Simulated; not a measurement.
Reactions of CH7AlFNSi, SMILES `FC[SiH2][NH][AlH2]`.

Program: an electronic-structure code. Geometries: PBE0-D4/def2-TZVP. ΔE: electronic, gas phase. CBS: MP2 limit from def2 TZ/QZ plus the TZ coupled-cluster correction, frozen cores. This one scheme is used for every species. Double bonds are as drawn, so ΔE can hold a change between cis and trans. DFT in def2-TZVPP. B3LYP here is the variant with VWN-RPA as its local correlation; programs differ in this. def2 core potentials past Kr. For Br, Sn outer-core shells are correlated without core-valence functions, which leaves a few kJ/mol of doubt a bond. Scalar relativity is left out up to krypton. Each species was taken in one conformer, which may not be the lowest. Close contacts that the SMILES don't draw, and that count in the energies: Al···F 2.01 Å in `FC[SiH2][NH][AlH2]`.

```tsv
reaction	B3LYP-D4 (kcal/mol)	CCSD/CBS(def2) (kcal/mol)	CCSD(T)/CBS(def2) (kcal/mol)
`FC[SiH2][NH][AlH2]` + `[SH][SnH3]` → `[AlH2][S][SnH3]` + `N[SiH2]CF`	0.2	0.1	0.2
`FC[SiH2][NH][AlH2]` + HBr → `[AlH2][NH][SiH2]Br` + `CF`	-24.9	-25.2	-24.6
`FC[SiH2][NH][AlH2]` + `OBCBr` → `FC[SiH2]CBr` + `OB[NH][AlH2]`	-3.8	-2.3	-2.3
`FC[SiH2][NH][AlH2]` + `C/C=C/S` → `FC[SiH2]S` + `C/C=C\[NH][AlH2]`	3.7	6.1	6.3
`FC[SiH2][NH][AlH2]` + `O[SiH3]` → `[AlH2][NH][SiH2]O[SiH3]` + `CF`	-30.3	-29.7	-28.8
`FC[SiH2][NH][AlH2]` + `C[SiH2]BN` → `C[SiH2]B[NH][AlH2]` + `N[SiH2]CF`	13.2	14.3	14.7
`FC[SiH2][NH][AlH2]` + NH₃ → `N[SiH2]CF` + `[NH2][AlH2]`	6.4	7.7	8.4
`FC[SiH2][NH][AlH2]` + H₂O → `O[SiH2][NH][AlH2]` + `CF`	-24.8	-24.0	-23.1
`FC[SiH2][NH][AlH2]` + `O[SiH2]O` → `O[SiH2][O][AlH2]` + `N[SiH2]CF`	-9.1	-8.0	-7.0
`FC[SiH2][NH][AlH2]` + H₂S → `FC[SiH2]S` + `[NH2][AlH2]`	3.9	5.3	5.4
```

Largest T1 diagnostic: 0.013, for `[AlH2][S][SnH3]`.

Wall times of runs on species here (2 to 14 atoms): PBE0-D4/def2-TZVPP single point (24 runs), 0.2 to 6 s each; PBE0-D4/def2-TZVP vibrational analysis (20 runs), 0.8 s to 3.2 min each. They ran on 2 to 4 threads of various AMD EPYC and Arm Neoverse processors (where recorded). Some hosts were shared with other jobs. The program was a development build.
